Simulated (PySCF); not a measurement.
## One molecule, a ladder of functionals, a line

Molecule: `C#[C][GeH2][CH]=O`, C₃H₄GeO.

Cartesian coordinates in Å; atom numbers follow the order of the lines, from 1:
```xyz
9

C     2.4843   -0.4424    0.1639
C     1.3956    0.0649   -0.0291
Ge   -0.3473    0.7748   -0.2884
C    -1.6812   -0.6351    0.2136
O    -2.8372   -0.5297   -0.0891
H     3.4519   -0.8820    0.3312
H    -0.5438    1.9928    0.6266
H    -0.5546    1.1637   -1.7570
H    -1.3097   -1.5239    0.7945
```

GIAO shieldings (ppm, equivalent atoms averaged) in PySCF 2.14 on the PBE0-D3(BJ)/def2-SVP geometry, basis pcSseg-2, gas phase, non-relativistic:

| functional | exact exchange (%) | σ(C4) | σ(C2) | σ(Ge3) |
| --- | --- | --- | --- | --- |
| BLYP | 0 | -70.7 | 92.2 | 1520.2 |
| BP86 | 0 | -65.4 | 95.8 | 1536.5 |
| PBE | 0 | -67.0 | 95.5 | 1546.0 |
| B3LYP | 20 | -66.8 | 94.9 | 1558.5 |
| PBE0 | 25 | -61.5 | 98.8 | 1592.7 |
| BHandHLYP | 50 | -60.4 | 99.1 | 1616.4 |
| HF | 100 | -46.8 | 107.8 | 1712.8 |

(1) Fit each shielding as a line in the percentage of exact exchange.

(2) What does the line predict for mPW1PW91 (25 %), and what does the run give?

## Answers

(1) σ(C4) = -68.3 + 0.20 x (rms 2.1 ppm); σ(C2) = 94.1 + 0.13 x (rms 1.5 ppm); σ(Ge3) = 1533.9 + 1.77 x (rms 10.1 ppm). The functionals also differ in their semilocal parts, which the line can't hold; Hartree–Fock has no correlation at all.

(2) σ(C4): -63.3 predicted, -61.6 computed; σ(C2): 97.3 predicted, 98.4 computed; σ(Ge3): 1578.2 predicted, 1585.6 computed ppm.

Cost: 8 timed runs behind this (inputs of 9 atoms) took 26 to 43 s of wall time each (median 30 s), on one thread of Arm Neoverse V1. For example: HF/pcSseg-2 NMR shielding, 26 s; B3LYP/pcSseg-2 NMR shielding, 27 s; PBE0/pcSseg-2 NMR shielding, 29 s; BHandHLYP/pcSseg-2 NMR shielding, 30 s; PBE/pcSseg-2 NMR shielding, 42 s; BP86/pcSseg-2 NMR shielding, 43 s. This isn't a like-for-like benchmark. The hosts were shared with other jobs.
